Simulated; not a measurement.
Reactions of C₂H₃FSe, SMILES `FCC=[Se]`.

Gas-phase electronic energies from the program, PBE0-D4/def2-TZVP geometries. CCSD(T)/CBS is the MP2 limit (def2-TZVPP, def2-QZVPP) plus CCSD(T) − MP2 in def2-TZVPP, frozen cores. This one scheme is used for every species. Elements past krypton have def2 core potentials. For Se, Te outer-core shells are correlated without core-valence functions, which leaves a few kJ/mol of doubt a bond. Scalar relativity is left out up to krypton. One conformer a species, not always the lowest. Close contacts that the SMILES don't draw, and that count in the energies: Al···F 2.00 Å in `FC[S][AlH2]`.

Q: Order these by ΔE at CCSD(T)/CBS, lowest first. (An estimate is asked.)
A. `FCC=[Se]` + H₂Te → `[Se]=C[TeH]` + fluoromethane
B. `FCC=[Se]` + H₂ → `C=[Se]` + fluoromethane
C. `FCC=[Se]` + `[AlH2][SH]` → `FC[S][AlH2]` + `C=[Se]`
D. `FCC=[Se]` + `FCCF` → `FCC(F)CF` + `C=[Se]`

A: B (-39.8 kJ/mol), A (-17.5 kJ/mol), D (+0.8 kJ/mol), C (+20.5 kJ/mol).

Largest T1 diagnostic: 0.015, for `[Se]=C[TeH]`.

Wall-clock times of runs on species here: PBE0-D4/def2-TZVP vibrational analysis (10 runs), 0.15 s to 2.3 min each. They ran on 2 to 4 threads of various AMD EPYC and Arm Neoverse processors (where recorded). Some shared hosts; development build.
